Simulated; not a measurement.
Reaction (β-hydride elimination): `CC[O][SnH2][CH3]` → `[CH3][SnH3]` + acetaldehyde

Program: an electronic-structure code. Geometries: PBE0-D4/def2-TZVP. ΔE: electronic, gas phase. CCSD(T)/CBS adds triple-zeta CCSD(T) − MP2 to the extrapolated MP2 energy (def2 sets, frozen cores). This one scheme is used for every species. Functionals use def2-TZVPP. B3LYP here is the variant with VWN-RPA as its local correlation; programs differ in this. def2 core potentials past Kr. For Sn outer-core shells are correlated without core-valence functions, which leaves a few kJ/mol of doubt a bond. One conformer a species, not always the lowest.

Task: Is it downhill or uphill in electronic energy at CCSD(T)/CBS, and by how much? (Best estimate.)

Result: the program gave: Uphill: ΔE = +26.9 kcal/mol.

Task: What do these levels give: PBE-D4, r2SCAN-D4, B3LYP-D4, ωB97M-V, PBE, r2SCAN, B3LYP, SCS-MP2/def2-TZVPP, CCSD(T)/def2-TZVPP, MP2/def2-QZVPP, SCS-MP2/def2-QZVPP, HF/CBS(def2)? (Estimate.)

Result: the program gave: PBE-D4 22.9, r2SCAN-D4 24.7, B3LYP-D4 22.5, ωB97M-V 23.8, PBE 20.7, r2SCAN 24.0, B3LYP 19.1, SCS-MP2/def2-TZVPP 23.9, CCSD(T)/def2-TZVPP 23.7, MP2/def2-QZVPP 28.1, SCS-MP2/def2-QZVPP 25.7, HF/CBS(def2) 17.9 kcal/mol.

Largest T1 diagnostic among the species: 0.014.

The D4 term adds +3.4 kcal/mol with B3LYP and +1.9 kcal/mol with PBE0; it sums over pairs of atoms, weighted by their polarisabilities, and B3LYP, whose exchange is more repulsive, gets the larger term. In def2-TZVPP, CCSD(T) changes the Hartree–Fock value by +6.2 kcal/mol (the triples alone add +0.4 kcal/mol) and MP2 changes it by +8.7 kcal/mol.

Wall-clock times of runs on species here (7 to 15 atoms): PBE-D4/def2-TZVPP single point (3 runs), 0.8 to 16 s each on 2 to 4 threads, plus one NVIDIA H100 GPU for one of the runs; PBE0-D4/def2-TZVP vibrational analysis (2 runs), 21 to 30 s each on 2 to 4 threads. They ran on AMD EPYC 7R13 or Arm Neoverse V1 (where recorded). Some hosts and some GPUs were shared, so the times are rough. The program was a development build.
